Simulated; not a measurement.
## Counterpoise correction, worked out

The pair of K⁺ (SMILES [K+], atom 1) and OCS (SMILES O=C=S, atoms 2–4), both closed shells, in one local arrangement (a lower one may exist), relaxed at PBE0-D4/def2-TZVP:

```tsv
atom	x (Å)	y (Å)	z (Å)
K1	0.2508	-0.0058	-2.9468
O2	0.0286	0.0003	-0.3044
C3	-0.0729	0.0018	0.8605
S4	-0.2065	0.0037	2.3907
```

Basis: def2-TZVPPD; cores frozen in the correlated methods. The outer core shell of Li, Na, Mg and K is correlated. The def2 sets are not built for correlating such inner shells, so the correlated values are less sure here.

CCSD(T) total energies in eV:

| system | geometry | basis functions | energy |
| --- | --- | --- | --- |
| pair | pair | all | -30207.62728 |
| K⁺ | as in the pair | all (partner as ghosts) | -16304.28643 |
| OCS | as in the pair | all (partner as ghosts) | -13902.86554 |
| K⁺ | as in the pair | its own | -16304.24723 |
| OCS | as in the pair | its own | -13902.85942 |
| K⁺ | free (PBE0-D4 minimum) | its own | -16304.24723 |
| OCS | free (PBE0-D4 minimum) | its own | -13902.87916 |

(1) Work out the interaction energy with and without the counterpoise correction, the superposition error, and the binding energy from the relaxed fragments.

The T1 diagnostic stays at or below 0.021.

Answers

(1) Without correction: -30207.62728 − (-16304.24723) − (-13902.85942) = -0.52063 eV.
With correction (each fragment in the whole basis): -30207.62728 − (-16304.28643) − (-13902.86554) = -0.47531 eV = -10.96 kcal/mol.
The superposition error is the difference, 0.04532 eV, 9 % of the uncorrected value: each fragment borrows its partner's functions.
Deformation from the free shapes: 0.00000 eV for K⁺ and 0.01974 eV for OCS.
Binding energy from relaxed fragments: -0.47531 + 0.00000 + 0.01974 = -0.45557 eV = -10.51 kcal/mol (electronic, without zero-point energy; negative means bound). For comparison, the corrected interaction energy by CCSD(T) at an estimated basis limit (MP2 extrapolated from triple and quadruple zeta, plus CCSD(T) − MP2 in triple zeta) is -0.505 eV; triple zeta with the correction binds less.

For scale, one of the runs: CCSD(T)/def2-TZVPPD, 164 basis functions, launched by `dft run in.yaml --threads 2 --pin off --events-out ev --progress --plain --max-ram 5222MiB`. The run took 12 s on 2 CPU threads of an Arm Neoverse V1 (shared host), with 0.93 GiB of host memory at its peak.
